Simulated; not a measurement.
Reactions of C$_{3}$H$_{7}$BTe, SMILES `CCB1C[Te]1`.

Isolated molecules relaxed with PBE0-D4/def2-TZVP; ΔE leaves out vibrations. CCSD(T)/CBS adds triple-zeta CCSD(T) − MP2 to the extrapolated MP2 energy (def2 sets, frozen cores). This one scheme is used for every species, atoms too. For atomizations the MP2-based limit and the directly extrapolated one differ by several kJ/mol either way, and by 10 to 25 for some Ge, Se and Sn compounds, so smaller differences from it don't rank the levels. Functionals use def2-TZVPP. B3LYP here is the variant with VWN-RPA as its local correlation; programs differ in this. Open shells (•) are unrestricted, without spin–orbit coupling. Spin–orbit coupling would lower the free atoms: a little for B, C; strongly for Te. Elements past krypton have def2 core potentials. Bonds to Te are less sure, by a few kJ/mol each and by 10 to 20 or more in all where they break to atoms, as the def2 sets lack core-valence functions. One conformer a species, not always the lowest.

| reaction | B3LYP-D4 (kcal/mol) | PBE-D4 (kcal/mol) | MP2/CBS(def2) (kcal/mol) | CCSD(T)/CBS(def2) (kcal/mol) |
| --- | --- | --- | --- | --- |
| `CCB1C[Te]1` + `OBS` → `B1C[Te]1` + `CCB(O)S` | 1.9 | 1.9 | 1.9 | 1.2 |
| `CCB1C[Te]1` + H–F → `FB1C[Te]1` + `CC` | -27.7 | -26.0 | -22.5 | -24.0 |
| `CCB1C[Te]1` → B• + 3 C• + 7 H• + Te• | 1091.0 | 1117.3 | 1108.7 | 1090.6 |
| `CCB1C[Te]1` → `B1C[Te]1` + `C=C` | 35.3 | 38.8 | 39.7 | 36.3 |
| `CCB1C[Te]1` + `O=C(O)c1ccccc1` → `CCc1cccc(C(=O)O)c1` + `B1C[Te]1` | 8.7 | 8.7 | 7.9 | 8.2 |
| `CCB1C[Te]1` + `OP[SiH3]` → `CC[SiH2]PO` + `B1C[Te]1` | 2.8 | 2.8 | 2.6 | 2.4 |
| `CCB1C[Te]1` + H₂ → `B1C[Te]1` + `CC` | -3.6 | -2.4 | -1.4 | -3.3 |

Largest T1 diagnostic: 0.018, for `B1C[Te]1`.

Wall times of runs on species here (2 to 21 atoms): PBE-D4/def2-TZVPP single point (13 runs), 0.1 to 9 s each on 2 to 4 threads, plus one NVIDIA H100 GPU for 2 of the runs; PBE0-D4/def2-TZVP vibrational analysis (11 runs), 0.15 s to 4.2 min each on 2 to 4 threads, plus one NVIDIA H100 GPU for one of the runs. They ran on various AMD EPYC, Arm Neoverse and Intel Xeon processors (where recorded). Some hosts and some GPUs were shared with other jobs. The program was a development build.
